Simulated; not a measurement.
Reactions of C2H8SeSi, SMILES `CC([SiH3])[SeH]`.

Program: an electronic-structure code. Geometries: PBE0-D4/def2-TZVP. ΔE: electronic, gas phase. CCSD(T)/CBS adds triple-zeta CCSD(T) − MP2 to the extrapolated MP2 energy (def2 sets, frozen cores). This one scheme is used for every species, atoms too. For atomizations the MP2-based limit and the directly extrapolated one differ by several kJ/mol either way, and by 10 to 25 for some Ge, Se and Sn compounds, so smaller differences from it don't rank the levels. Functionals use def2-TZVPP. Open shells (•) are unrestricted, without spin–orbit coupling. Spin–orbit coupling would lower the free atoms: a little for C, Si; clearly for Se. def2 core potentials past Kr. Bonds to Br, Ga, Nb, Se are less sure, by a few kJ/mol each and by 10 to 20 or more in all where they break to atoms, as the def2 sets lack core-valence functions. Scalar relativity is left out up to krypton. One conformer a species, not always the lowest.

```json
{"reaction": "`CC([SiH3])[SeH]` → `C[SiH](C)[SeH]`", "CCSD(T)/CBS(def2) (eV)": "?"}
{"reaction": "`CC([SiH3])[SeH]` + `FBBr` → `FB([SiH3])Br` + `CC[SeH]`", "CCSD(T)/CBS(def2) (eV)": "0.13"}
{"reaction": "`CC([SiH3])[SeH]` + `[Cl][AlH][Cl]` → `[SiH3][Al]([Cl])[Cl]` + `CC[SeH]`", "CCSD(T)/CBS(def2) (eV)": "-0.18"}
{"reaction": "`CC([SiH3])[SeH]` + H₂ → `CC[SeH]` + SiH₄", "CCSD(T)/CBS(def2) (eV)": "?"}
{"reaction": "`CC([SiH3])[SeH]` + NH₃ → `NC([SiH3])[SeH]` + CH₄", "CCSD(T)/CBS(def2) (eV)": "0.44"}
{"reaction": "`CC([SiH3])[SeH]` + `[Cl][GaH][Cl]` → `[Cl][Ga]([Cl])[SeH]` + `CC[SiH3]`", "CCSD(T)/CBS(def2) (eV)": "-1.47"}
{"reaction": "`CC([SiH3])[SeH]` → 2 C• + 8 H• + Se• + Si•", "CCSD(T)/CBS(def2) (eV)": "41.78"}
{"reaction": "`CC([SiH3])[SeH]` + `CBS` → `[SiH3]CBS` + `CC[SeH]`", "CCSD(T)/CBS(def2) (eV)": "-0.15"}
{"reaction": "`CC([SiH3])[SeH]` + `[CH3][Nb](=[NH])([NH2])[F]` → `C[N]=[Nb]([CH3])([NH2])[F]` + `[SiH3]C[SeH]`", "CCSD(T)/CBS(def2) (eV)": "?"}
{"reaction": "`CC([SiH3])[SeH]` → `CC[SiH2][SeH]`", "CCSD(T)/CBS(def2) (eV)": "-1.11"}
```

(1) Fill in the missing values. (Estimate.)

Largest T1 diagnostic: 0.020, for `[CH3][Nb](=[NH])([NH2])[F]`.

Answers

(1) The program gave: `CC([SiH3])[SeH]` → `C[SiH](C)[SeH]`: -1.69 eV; `CC([SiH3])[SeH]` + H₂ → `CC[SeH]` + SiH₄: -0.27 eV; `CC([SiH3])[SeH]` + `[CH3][Nb](=[NH])([NH2])[F]` → `C[N]=[Nb]([CH3])([NH2])[F]` + `[SiH3]C[SeH]`: +0.10 eV.

Wall times of runs on species here (2 to 14 atoms): PBE0-D4/def2-TZVPP single point (21 runs), 0.05 to 20 s each on 2 to 4 threads, plus one NVIDIA H100 GPU for one of the runs; PBE0-D4/def2-TZVP relaxation (21 runs), 0.15 s to 4.8 min each on 2 to 4 threads, plus one NVIDIA H100 GPU for one of the runs; CCSD(T)/def2-TZVPP single point (21 runs), 0.1 s to 7.6 min each on 2 to 4 threads, plus one NVIDIA H100 GPU for one of the runs; PBE0-D4/def2-TZVP vibrational analysis (19 runs), 0.15 s to 3.5 min each on 2 to 4 threads, plus one NVIDIA H100 GPU for one of the runs. They ran on various AMD EPYC, Arm Neoverse and Intel Xeon processors (where recorded). Some hosts and some GPUs were shared, so the times are rough. The program was a development build.
